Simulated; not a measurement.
Cost and result for the atomization energy of CH$_{8}$FNSi$_{2}$ (`C[SiH2]N[SiH2]F`) (13 atoms, 12 bonds).

Z-matrix (Å, degrees):
```
C
Si 1 1.864
H 1 1.093 2 111.1
H 1 1.093 2 110.6 3 -119.6
H 1 1.092 2 110.8 3 120.2
N 2 1.738 1 112.9 3 -60.7
H 2 1.489 1 109.0 3 61.0
H 2 1.486 1 110.6 3 -178.7
Si 6 1.704 2 128.2 1 -105.4
H 6 1.011 2 115.9 1 66.3
F 9 1.604 6 112.6 2 84.8
H 9 1.481 6 109.4 2 -157.7
H 9 1.478 6 109.2 2 -32.8
```

The species carries charge 0 and has multiplicity 1. The structure was optimised at the PBE0-D4/def2-TZVP level. It is one conformer, not always the lowest. Program: an electronic-structure code. All runs use 4 threads of an INTEL XEON PLATINUM 8581C on a shared host. Times are those of one run each, without the atoms' runs, and a repeat can differ threefold. Electronic energies, without spin–orbit coupling; frozen cores. CCSD(T)/CBS adds CCSD(T) − MP2 in def2-TZVPP to the MP2 limit, and its time is that of the two runs behind it. T1 = 0.011. B3LYP takes the VWN-RPA correlation (the form of Gaussian; ORCA's B3LYP/G). HSE06 is the plane-wave form, built on full-range PBE exchange.

CCSD(T)/CBS is a level of theory with its own doubt, some kJ/mol a heavy atom from the limit and from the frozen cores, so smaller differences don't rank the functionals.

```json
{"level": "revPBE-D4/def2-TZVPP", "functions": "289", "wall time": "1.4 s"}
{"level": "PBE-D4/def2-TZVPP (with forces)", "functions": "289", "wall time": "1.6 s"}
{"level": "BHLYP-D4/def2-TZVPP", "functions": "289", "wall time": "2.1 s"}
{"level": "HSE06-D4/def2-TZVPP", "functions": "289", "wall time": "2.4 s"}
{"level": "r2SCAN-D4/def2-TZVPP (with forces)", "functions": "289", "wall time": "2.7 s"}
{"level": "r2SCANh-D4/def2-TZVPP", "functions": "289", "wall time": "3 s"}
{"level": "CCSD(T)/def2-SVP", "functions": "118", "wall time": "3.2 s"}
{"level": "B3LYP-D4/def2-TZVPP (with forces)", "functions": "289", "wall time": "3.3 s"}
{"level": "B97M-V/def2-TZVPP", "functions": "289", "wall time": "4.4 s"}
{"level": "ωB97M-V/def2-TZVPP (with forces)", "functions": "289", "wall time": "7 s"}
{"level": "MP2/def2-QZVPP", "functions": "551", "wall time": "16 s"}
{"level": "CCSD(T)/def2-TZVPP", "functions": "289", "wall time": "100 s"}
{"level": "CCSD(T)/CBS(def2)", "functions": "–", "wall time": "120 s"}
```

Question: What atomization energy does each give, and how far from CCSD(T)/CBS? (Estimate.)

Answer: the program gave:
```json
{"level": "revPBE-D4/def2-TZVPP", "atomization (kJ/mol)": "4558.3", "difference from CCSD(T)/CBS": "-101.3", "per bond": "-8.4"}
{"level": "PBE-D4/def2-TZVPP (with forces)", "atomization (kJ/mol)": "4650.5", "difference from CCSD(T)/CBS": "-9.1", "per bond": "-0.8"}
{"level": "BHLYP-D4/def2-TZVPP", "atomization (kJ/mol)": "4558.9", "difference from CCSD(T)/CBS": "-100.7", "per bond": "-8.4"}
{"level": "HSE06-D4/def2-TZVPP", "atomization (kJ/mol)": "4605.8", "difference from CCSD(T)/CBS": "-53.8", "per bond": "-4.5"}
{"level": "r2SCAN-D4/def2-TZVPP (with forces)", "atomization (kJ/mol)": "4634.4", "difference from CCSD(T)/CBS": "-25.2", "per bond": "-2.1"}
{"level": "r2SCANh-D4/def2-TZVPP", "atomization (kJ/mol)": "4613.6", "difference from CCSD(T)/CBS": "-46.0", "per bond": "-3.8"}
{"level": "CCSD(T)/def2-SVP", "atomization (kJ/mol)": "4324.7", "difference from CCSD(T)/CBS": "-334.9", "per bond": "-27.9"}
{"level": "B3LYP-D4/def2-TZVPP (with forces)", "atomization (kJ/mol)": "4646.8", "difference from CCSD(T)/CBS": "-12.8", "per bond": "-1.1"}
{"level": "B97M-V/def2-TZVPP", "atomization (kJ/mol)": "4652.7", "difference from CCSD(T)/CBS": "-6.9", "per bond": "-0.6"}
{"level": "ωB97M-V/def2-TZVPP (with forces)", "atomization (kJ/mol)": "4661.7", "difference from CCSD(T)/CBS": "2.1", "per bond": "0.2"}
{"level": "MP2/def2-QZVPP", "atomization (kJ/mol)": "4649.6", "difference from CCSD(T)/CBS": "-10.0", "per bond": "-0.8"}
{"level": "CCSD(T)/def2-TZVPP", "atomization (kJ/mol)": "4531.6", "difference from CCSD(T)/CBS": "-128.0", "per bond": "-10.7"}
{"level": "CCSD(T)/CBS(def2)", "atomization (kJ/mol)": "4659.6", "difference from CCSD(T)/CBS": "0.0", "per bond": "0.0"}
```

In def2-TZVPP, CCSD(T) changes the Hartree–Fock value by +1054.1 kJ/mol (the triples alone add +50.0 kJ/mol) and MP2 changes it by +1094.5 kJ/mol; breaking electron pairs costs correlation energy, which Hartree–Fock lacks. From PBE to PBE0 (25 % exact exchange), in def2-TZVPP and without D4, the atomization energy moves by −42.8 kJ/mol: exact exchange takes away binding that semilocal exchange gives to molecules. At CCSD(T), def2-SVP lies −334.9 kJ/mol from the extrapolated value and def2-TZVPP −128.0 kJ/mol: correlation converges slowly with the basis, and small sets miss more of it in the bonded molecule than in its fragments.

Hardware used for the timed runs behind this: 2 to 4 threads of Intel Xeon Platinum 8581C (where recorded). Some machines were shared, and the program was a development build.
